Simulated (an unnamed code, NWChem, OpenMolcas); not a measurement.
How methods differ on CH3F3Si (methyltrifluorosilane)

CH3F3Si has 8 atoms, charge 0, and is taken as a singlet. SMILES: `C[Si](F)(F)F`. Geometry: relaxed at PBE0-D4/def2-TZVP.

Quantity: the vertical ionisation energy (to the doublet cation), in eV. The values are calculated.

```
                                 level                    kind     program  value (eV)  CPU time (all runs)
       HF/6-31G* (spherical functions)            Hartree–Fock  OpenMolcas       12.60                    –
     BLYP/6-31G* (spherical functions)                     GGA  OpenMolcas       12.04                    –
     TPSS/6-31G* (spherical functions)                meta-GGA      NWChem       12.23                    –
     PBE0/6-31G* (spherical functions)           global hybrid     unnamed       12.76                 24 s
CAM-B3LYP/6-31G* (spherical functions)  range-separated hybrid     unnamed       12.91                 28 s
    HSE06/6-31G* (spherical functions)  range-separated hybrid     unnamed       12.75                 24 s
  wB97M-V/6-31G* (spherical functions)  range-separated hybrid     unnamed       12.93              3.6 min
   B2PLYP/6-31G* (spherical functions)           double hybrid      NWChem       12.80                    –
  RPA@PBE/6-31G* (spherical functions)                     RPA     unnamed       12.57                 40 s
      MP3/6-31G* (spherical functions)     perturbation theory      NWChem       13.01                    –
```

The values span 12.04 to 13.01 eV. CPU times are rough (shared hosts, several kinds of processor): they show what a rung costs within a factor of a few.

Wall-clock times with 8 atoms in the input: unnamed code (10 runs), 7.2 s to 2.4 min each. They ran on one thread of various AMD EPYC, Arm Neoverse and Intel Xeon processors. The times give a sense of scale. The machines were shared, so the times are rough. The unnamed code was a development build.
